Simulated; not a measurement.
Reaction (ligand exchange at the Si–C bond): `C#C[SiH](F)OC` + H₂Se → `CO[SiH](F)[SeH]` + `C#C`

Program: an electronic-structure code. Geometries: PBE0-D4/def2-TZVP. ΔE: electronic, gas phase. CBS: MP2 limit from def2 TZ/QZ plus the TZ coupled-cluster correction, frozen cores. This one scheme is used for every species. DFT in def2-TZVPP. For Se outer-core shells are correlated without core-valence functions, which leaves a few kJ/mol of doubt a bond. Scalar relativity is left out up to krypton. Each species was taken in one conformer, which may not be the lowest.

| level | ΔE (kcal/mol) | difference from CCSD(T)/CBS |
| --- | --- | --- |
| LDA (SPW92) | -5.1 | -0.3 |
| r2SCANh-D4 | -4.6 | 0.2 |
| BHLYP-D4 | -4.0 | 0.8 |
| CAM-B3LYP-D4 | -3.4 | 1.4 |
| ωB97M-V | -4.4 | 0.4 |
| BLYP | -2.9 | 1.9 |
| CAM-B3LYP | -3.1 | 1.7 |
| LC-ωPBE | -4.8 | 0.0 |
| HF/def2-SVP | -1.3 | 3.5 |
| CCSD/def2-TZVPP | -3.3 | 1.5 |
| CCSD(T)/CBS | -4.8 | 0 |

Largest T1 diagnostic among the species: 0.013.

Leaving LDA and LC-ωPBE aside and taking each functional with its dispersion term where it has one, the values, not all of them listed here, spread over 2.1 kcal/mol, from PBE0-D4 to B97M-V. In def2-TZVPP, CCSD(T) changes the Hartree–Fock value by −0.8 kcal/mol (the triples alone add −0.1 kcal/mol) and MP2 changes it by −1.4 kcal/mol. At CCSD(T), def2-SVP lies +3.2 kcal/mol from the extrapolated value and def2-TZVPP +1.4 kcal/mol.

CCSD(T)/CBS has its own doubt, a few kJ/mol and more with outer-core shells, so smaller differences from it don't rank the levels.

Wall times of runs on species here (3 to 11 atoms): PBE0-D4/def2-TZVPP single point (4 runs), 0.4 to 3.5 s each; B3LYP-D4/def2-TZVPP single point (4 runs), 0.45 to 5.5 s each; B97M-V/def2-TZVPP single point (4 runs), 0.85 to 11 s each; CCSD(T)/def2-TZVPP single point (4 runs), 1.1 s to 4.5 min each. They ran on 2 to 4 threads of various AMD EPYC, Arm Neoverse and Intel Xeon processors (where recorded). Some hosts were shared with other jobs. The program was a development build.
